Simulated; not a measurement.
The numbers below are computed, except where a source is named.
All-electron atom: At III in [Xe] 4f14 5d10 6s1 6p4 (not the ground configuration). Level of theory: scalar-relativistic Kohn-Sham, SCAN, spin-unpolarised, spherical densities, finite nucleus; meta-GGA in the generalised Kohn-Sham scheme; Fermi nuclear charge, rms radius 5.5391 fm (a radial shooting solver on a logarithmic mesh with Libxc functionals).

Normalised radial functions P(r) = r R(r), r in bohr:

```
   r/bohr * 6s (the largest magnitude, 0.827, reaches the edge; | marks zero)
0.0005908                             |*
0.0007943                             |*
 0.001076                             | *
 0.001447                             | *
 0.001961                             | *
 0.002637                             |  *
 0.003574                             |  *
 0.004805                             |  *
 0.006512                             |  *
 0.008755                             |  *
  0.01187                             | *
  0.01595                             |*
  0.02162                            *|
  0.02907                         *   |
  0.03908                        *    |
  0.05297                         *   |
  0.07121                             *
  0.09651                             |    *
   0.1298                             |      *
   0.1759                             |*
   0.2364                     *       |
   0.3204                    *        |
   0.4308                             | *
   0.5839                             |             *
    0.785                             |         *
    1.064                    *        |
     1.43   *                         |
    1.923  *                          |
    2.606             *               |
    3.504                       *     |
    4.749                            *|
    6.385                             *
```

6s: eigenvalue -38.792 eV, 5 radial nodes at r = 0.0176, 0.0714, 0.184, 0.410, 0.930 bohr, <r> = 1.87 bohr, 90 % of the charge inside 2.68 bohr.

Timing: the run behind this took 0.14 s of wall time on one thread (processor not recorded).
